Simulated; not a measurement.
Start from `OC(O)F` and change one atom or group to get `O[CH](F)[GeH2][F]`.

PBE0-D4/def2-TZVP geometries, multiplicity 1. Each molecule was computed in one conformer, which needn't be the lowest.

Scalar relativity is left out up to krypton.

| property | `OC(O)F` |
| --- | --- |
| size of the dipole moment (B3LYP/def2-TZVPP) / D | 2.14 |
| HOMO energy (ωB97M-V/def2-TZVPP) / eV | -11.55 |
| LUMO energy (PBE0/def2-TZVPP) / eV | 0.93 |
| size of the dipole moment (PBE/def2-TZVPP) / D | 2.05 |
| size of the dipole moment (ωB97M-V/def2-TZVPP) / D | 2.13 |
| LUMO energy (PBE/def2-TZVPP) / eV | 0.05 |

(1) What does the change do to each property? (An estimate is asked.)

## Answers

(1) Computed: 
```
                                          property  `O[CH](F)[GeH2][F]`  shift
  size of the dipole moment (B3LYP/def2-TZVPP) / D                 2.73   0.59
             HOMO energy (ωB97M-V/def2-TZVPP) / eV               -10.82   0.73
                LUMO energy (PBE0/def2-TZVPP) / eV                -0.13  -1.06
    size of the dipole moment (PBE/def2-TZVPP) / D                 2.65   0.60
size of the dipole moment (ωB97M-V/def2-TZVPP) / D                 2.72   0.59
                 LUMO energy (PBE/def2-TZVPP) / eV                -1.03  -1.08
```

With PBE0 the HOMO rises by 0.51 eV and the LUMO falls by 1.06 eV, so the gap narrows by about 1.57 eV. PBE moves the HOMO by 0.19 eV and ωB97M-V by 0.73 eV. Dipoles are sizes alone; their direction can turn.

B3LYP here is the variant with VWN-RPA as its local correlation; programs differ in this.

Positive LUMOs are unbound, so they and the gaps depend on the basis.

Wall-clock times of runs on species here (7 to 9 atoms): PBE0-D4/def2-TZVPP single point (2 runs), 2.1 to 2.2 s each on 2 to 4 threads; B97M-V/def2-TZVPP single point, 7 s on 2 threads; wB97M-V/def2-TZVPP single point (2 runs), 7.5 to 9 s each on 2 to 4 threads; PBE0-D4/def2-TZVP relaxation (2 runs), 15 to 27 s each on 2 to 4 threads; PBE0-D4/def2-TZVP vibrational analysis, 60 s on 2 threads. They ran on Arm Neoverse V1 or Arm Neoverse V2. The hosts were shared, so the times are rough. The program was a development build.
